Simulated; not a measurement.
Reactions of `C[C](=O)[GeH3]`.

Isolated molecules relaxed with PBE0-D4/def2-TZVP; ΔE leaves out vibrations. CBS: MP2 limit from def2 TZ/QZ plus the TZ coupled-cluster correction, frozen cores. This one scheme is used for every species, atoms too. For atomizations the MP2-based limit and the directly extrapolated one differ by several kJ/mol either way, and by 10 to 25 for some Ge, Se and Sn compounds, so smaller differences from it don't rank the levels. No spin–orbit coupling; open shells (•) take unrestricted orbitals. Spin–orbit coupling would lower the free atoms: a little for C, O; clearly for Ge. def2 core potentials past Kr. For Ge, I, Te outer-core shells are correlated without core-valence functions, so the limit isn't a true one: a few kJ/mol of doubt a bond, and 10 to 20 or more in all where bonds break to atoms. Scalar relativity is left out up to krypton. One conformer a species, not always the lowest. Close contacts that the SMILES don't draw, and that count in the energies: O···B 1.75 Å in `BC(C)=O`.

Problem. Order these by ΔE at CCSD(T)/CBS, lowest first. (Estimate.)
A. `C[C](=O)[GeH3]` + H₂S → `O=[C](S)[GeH3]` + CH₄
B. `C[C](=O)[GeH3]` + `BC1C=N1` → `[GeH3][CH]1C=N1` + `BC(C)=O`
C. `C[C](=O)[GeH3]` + `[F][GeH2][SH]` → `[F][GeH2][S][GeH3]` + `CC=O`
D. `C[C](=O)[GeH3]` → 2 C• + Ge• + 6 H• + O•
E. `C[C](=O)[GeH3]` + `[TeH]CI` → `[GeH3][CH2][TeH]` + `CC(=O)I`
F. `C[C](=O)[GeH3]` → `O=[CH][GeH3]` + `[CH2]` (triplet)

Solution. C (-0.78 eV), E (-0.62 eV), A (-0.24 eV), B (+0.19 eV), F (+4.89 eV), D (+37.09 eV).

Largest T1 diagnostic: 0.017, for `BC(C)=O`.

Wall-clock times of runs on species here (3 to 10 atoms): PBE0-D4/def2-TZVP relaxation (15 runs), 0.6 s to 2.7 min each; PBE0-D4/def2-TZVP vibrational analysis (14 runs), 1.7 s to 3 min each. They ran on 2 to 4 threads of various AMD EPYC, Arm Neoverse and Intel Xeon processors (where recorded). Some hosts were shared, and the program was a development build.
